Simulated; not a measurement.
A set of 12 reactions (silylene extrusion), with CCSD(T)/CBS values in kJ/mol:

| reaction | ΔE |
| --- | --- |
| `S[SiH2][SeH]` → H₂Se + `[SiH]S` | 226.8 |
| `C[SiH](S)Cl` → `C[Si]Cl` + H₂S | 255.2 |
| `C[SiH](F)F` → `F[Si]F` + CH₄ | 151.3 |
| `C[Si](O)(F)[SiH3]` → `C[Si]F` + `O[SiH3]` | 215.8 |
| `F[Si](F)(Cl)[SiH](Cl)Cl` → `F[Si]Cl` + `F[SiH](Cl)Cl` | 136.9 |
| `C=C[Si@@H](O)O[Si@@H](C)O` → `C=C[SiH](O)O` + `C[Si]O` | 319.9 |
| `OCOC[SiH3]` → `COCO` + `[SiH2]` | 214.0 |
| `[SiH3][CH]1[AlH][SiH2]1` → `[CH2]1[AlH][SiH2]1` + `[SiH2]` | 291.6 |
| `N[SiH2]OC[SiH3]` → `CO[SiH2]N` + `[SiH2]` | 216.4 |
| `Cl[SiH2][SiH2][GeH3]` → `[SiH3][GeH3]` + `[SiH]Cl` | 201.9 |
| `C[SiH](F)F` → `C[Si]F` + H–F | 352.7 |
| `NC[SiH2]BF` → `NCBF` + `[SiH2]` | 185.0 |

Computed with an electronic-structure code on PBE0-D4/def2-TZVP structures; ΔE is electronic, products minus reactants. CBS: MP2 limit from def2 TZ/QZ plus the TZ coupled-cluster correction, frozen cores. This one scheme is used for every species. Functionals use def2-TZVPP. For Ge, Se outer-core shells are correlated without core-valence functions, which leaves a few kJ/mol of doubt a bond. Scalar relativity is left out up to krypton. One conformer a species, not always the lowest. Close contacts that the SMILES don't draw, and that count in the energies: H···Al 1.90 Å in `[SiH3][CH]1[AlH][SiH2]1`.

Problem. Give the mean, mean absolute and largest difference (level minus CCSD(T)/CBS, kJ/mol) for: PBE-D4, ωB97M-V, B2PLYP, PBE, r2SCAN, PBE0, HF/def2-TZVPP, MP2/def2-TZVPP, CCSD(T)/def2-TZVPP, HF/def2-QZVPP, MP2/def2-QZVPP, SCS-MP2/def2-QZVPP, MP2/CBS(def2), CCSD/CBS(def2). (Best estimate.)

Solution. The calculation gave: 
| level | mean | mean absolute | largest |
| --- | --- | --- | --- |
| PBE-D4 | -1.4 | 9.0 | -20.7 |
| ωB97M-V | -8.1 | 8.1 | -15.5 |
| B2PLYP | -9.3 | 9.5 | -15.1 |
| PBE | -10.8 | 11.3 | -34.1 |
| r2SCAN | 15.0 | 15.0 | 21.9 |
| PBE0 | 2.3 | 4.7 | -11.6 |
| HF/def2-TZVPP | -14.8 | 18.9 | -48.0 |
| MP2/def2-TZVPP | 10.4 | 10.4 | 16.5 |
| CCSD(T)/def2-TZVPP | -6.0 | 6.0 | -9.9 |
| HF/def2-QZVPP | -14.6 | 19.1 | -46.7 |
| MP2/def2-QZVPP | 13.9 | 13.9 | 22.1 |
| SCS-MP2/def2-QZVPP | 3.4 | 4.4 | 10.9 |
| MP2/CBS(def2) | 16.4 | 16.4 | 25.4 |
| CCSD/CBS(def2) | -2.8 | 3.3 | -9.5 |

The largest T1 diagnostic in the set is 0.016, for `[SiH]S` (customary mark 0.02).

CCSD(T)/CBS is a level of theory with its own doubt, and the functionals carry their triple-zeta basis error, so these figures describe this set and don't rank the functionals.

Wall-clock times of runs on species here (2 to 18 atoms): PBE-D4/def2-TZVPP single point (31 runs), 0.2 to 5.5 s each on 2 to 4 threads, plus one NVIDIA H100 GPU for 2 of the runs; CCSD(T)/def2-QZVPP single point (14 runs), 0.75 s to 2 min each on 2 to 4 threads, plus one NVIDIA H100 GPU for 5 of the runs; CCSD(T)/def2-TZVPP single point (31 runs), 0.25 s to 11 min each on 2 to 4 threads, plus one NVIDIA H100 GPU for 5 of the runs; PBE0-D4/def2-TZVP vibrational analysis (23 runs), 0.9 s to 4.3 min each on 2 to 4 threads. They ran on various AMD EPYC and Arm Neoverse processors (where recorded). Some hosts and some GPUs were shared with other jobs. The program was a development build.
